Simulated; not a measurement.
Molecule: C₂H₉NSi₂, net charge 0, singlet state. SMILES: [SiH3]N(C=C)[SiH3]
Structure (B3LYP-D3(BJ)/def2-TZVP minimum search):
```
N
C 1 1.4036
C 2 1.3338 1 126.76
H 3 1.0796 2 119.74 1 179.50
H 3 1.0826 4 116.94 2 179.98
H 2 1.0852 3 119.00 4 -0.21
Si 1 1.7477 2 120.23 6 -2.76
Si 1 1.7485 2 119.84 6 178.77
H 7 1.4794 1 107.21 2 6.74
H 8 1.4798 1 105.37 2 179.53
H 8 1.4801 10 110.19 1 -120.02
H 8 1.4803 10 109.86 11 -119.87
H 7 1.4803 9 110.13 6 -125.09
H 7 1.4820 9 109.57 6 116.35
```
Charge 0, spin multiplicity 1.

Quantity: vertical triplet-singlet gap, E(triplet) - E(singlet), in eV. Conventions: each state is the SCF solution reached for its charge and spin; no dispersion term unless named; non-relativistic; 6-311+G** with 5d, 6d on Na to Ar; spin-orbit terms left out; 6-31G* and kin with 6d, 5d where marked; valence correlation only; UHF or UKS for open shells. First-principles rows: single points at B3LYP-D3(BJ) geometries. Levels can end on unlike triplets.

```csv
level,program,"vertical triplet-singlet gap, E(triplet) - E(singlet) (eV)"
HF/6-31G*,unnamed code,3.48
PBE/6-31G*,unnamed code,4.22
B3LYP/STO-3G,unnamed code,4.63
B3LYP/3-21G,unnamed code,4.36
B3LYP/6-31G*,unnamed code,4.23
MP2/6-311+G**,unnamed code,4.52
PBE/def2-TZVPD,unnamed code,4.07
PBE0/def2-TZVPD,unnamed code,4.03
wB97M-V/def2-TZVPD,unnamed code,4.29
```

No value to compare with is used here. The 6 habitual levels span 3.48 (HF/6-31G*) to 4.63 eV (B3LYP/STO-3G); wB97M-V/def2-TZVPD gives 4.29.

The levels are drawn from those run, B3LYP/6-31G* more often than the rest, none by its result; left out are runs that failed, that the program found above a lower state of the same kind, or whose <S^2> lies over 0.5 above the pure value.
